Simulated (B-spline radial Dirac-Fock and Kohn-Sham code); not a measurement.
**Compton profile of Lr³¹⁺**

System: Lr³¹⁺ in the configuration 1s2 2s2 2p6 3s2 3p6 3d10 4s2 4p6 4d10 4f14 5s2 5p6 5d4.

Level of theory: the impulse approximation on configuration-average Dirac-Fock orbitals; a radial B-spline solver. pz is in atomic units of momentum; subshell profiles are per electron, for a selection of subshells; open shells are spread over both j values by their weights.

```tsv
pz	J total	J 1s1/2	J 3p3/2	J 3d3/2	J 5d5/2
0	3.657	0.00613	0.0328	0.0210	0.0968
0.36	3.648	0.00613	0.0328	0.0210	0.0968
0.5	3.640	0.00613	0.0328	0.0210	0.0968
0.69	3.624	0.00613	0.0328	0.0210	0.0968
0.95	3.594	0.00613	0.0328	0.0210	0.0968
1.3	3.536	0.00613	0.0328	0.0210	0.0967
1.8	3.419	0.00613	0.0328	0.0210	0.0957
2.5	3.189	0.00613	0.0328	0.0210	0.0910
3.5	2.785	0.00612	0.0326	0.0210	0.0736
4.8	2.297	0.00611	0.0320	0.0210	0.0397
6.6	1.847	0.00608	0.0303	0.0209	0.0115
9.1	1.370	0.00603	0.0260	0.0205	0.00735
13	0.8063	0.00593	0.0167	0.0187	0.00352
17	0.5030	0.00580	0.00835	0.0154	0.000889
24	0.2528	0.00549	0.00219	0.00872	0.000589
33	0.1223	0.00501	0.00146	0.00333	0.000321
45	0.05588	0.00427	0.00116	0.000831	8.19e-05
```

J(0) = 3.657. The 5p3/2 subshell gives the largest part, 13 %.

Mean momentum ⟨p⟩ by subshell (a.u.): 1s1/2 142, 2s1/2 50.0, 2p1/2 64.2, 2p3/2 47.3, 3s1/2 24.2, 3p1/2 28.7, 3p3/2 23.6, 3d3/2 28.4, 3d5/2 27.0, 4s1/2 13.1, 4p1/2 14.8, 4p3/2 12.8, 4d3/2 14.4, 4d5/2 13.9, 4f5/2 15.5, 4f7/2 15.2, 5s1/2 7.42, 5p1/2 8.08, 5p3/2 7.28, 5d3/2 7.87, 5d5/2 7.66.

Values without a named source are computed, but for edge energies of neutral atoms, which are taken from tables.
